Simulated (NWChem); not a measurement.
```csv
,SMILES,formula,geometry optimised at
A,[In]([Cl])([Cl])[SH],InHSCl2,PBE0/def2-SVP
B,[OH][SbH][OH],SbH3O2,PBE0/def2-SVP
C,[CH3][Ti]([F])=[S],CH3FSTi,PBE0/def2-SVP
D,[OH2]->[Cd](<-[OH2])([F])[F],CdH4O2F2,PBE0/def2-SVP
```

### Question
Rank by dipole moment, lowest first, as NWChem gives it at TPSS/def2-SVP; def2 core potentials past Kr. Flexible species stand in one conformer each, which need not be the lowest.

### Answer
B (1.00 D), A (1.76 D), D (2.06 D), C (4.05 D)
